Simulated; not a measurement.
System: GaO2H5, charge 0, singlet. GaO2H5 (SMILES O.[OH][GaH2]).
B3LYP-D3(BJ)/def2-TZVP minimum from the program:
```xyz
8

Ga     0.4668    -0.2633    -0.1638
H      0.8527    -1.5570     0.6282
H      1.4238     0.7570    -0.8666
O     -1.2676    -0.2055    -0.8155
H     -1.7381    -1.0424    -0.7740
O     -0.4324     1.0815     1.3195
H     -1.2596     0.9937     0.8015
H     -0.1490     2.0020     1.2564
```
Charge 0, spin multiplicity 1.

Total energies in hartree. Open shells are spin-unrestricted; no spin-orbit coupling. Correlated methods leave the cores frozen (noble-gas shells, and filled d and f shells in the p block). No relativity. For partners of very few electrons the exact lower level stands in for a higher one.

```csv
species,HF/cc-pVTZ,CCSD(T)/cc-pVTZ,HF/cc-pVQZ,CCSD(T)/cc-pVQZ,CCSD(T)/cc-pVDZ,CCSDT(Q)/cc-pVDZ
1: GaO2H5 (SMILES O.[OH][GaH2]),-2076.01632,-2076.65932,-2076.03333,-2076.71975,-2076.39981,-2076.40176
2: Ga (doublet),-1923.26189,-1923.30928,-1923.26422,-1923.31345,-1923.23626,-1923.23650
3: H (doublet),-0.49981,-0.49981,-0.49995,-0.49995,-0.49928,-0.49928
4: O (triplet),-74.81176,-74.97396,-74.81729,-74.99357,-74.90995,-74.91013
```

**Question.** Work out the atomisation energy (electronic, to ground-state atoms) in kcal/mol: take Hartree-Fock from cc-pVQZ, extrapolate the CCSD(T) correlation energy as X^-3 (X = 3, 4), and add CCSDT(Q) - CCSD(T) in cc-pVDZ. 1 hartree = 627.51 kcal/mol.

**Answer.** 
Species 1: correlation (64·(-0.68642) - 27·(-0.64300))/37 = -0.71810; step -0.00195; E1 = -2076.03333 + (-0.71810) + (-0.00195) = -2076.75338
Species 2: correlation (64·(-0.04923) - 27·(-0.04739))/37 = -0.05057; step -0.00024; E2 = -1923.26422 + (-0.05057) + (-0.00024) = -1923.31503
Species 3: correlation (64·(0.00000) - 27·(0.00000))/37 = 0.00000; step +0.00000; E3 = -0.49995 + (0.00000) + (+0.00000) = -0.49995
Species 4: correlation (64·(-0.17628) - 27·(-0.16220))/37 = -0.18655; step -0.00018; E4 = -74.81729 + (-0.18655) + (-0.00018) = -75.00402
-1·E1 +1·E2 +5·E3 +2·E4 = 0.93056 hartree = 583.9 kcal/mol.
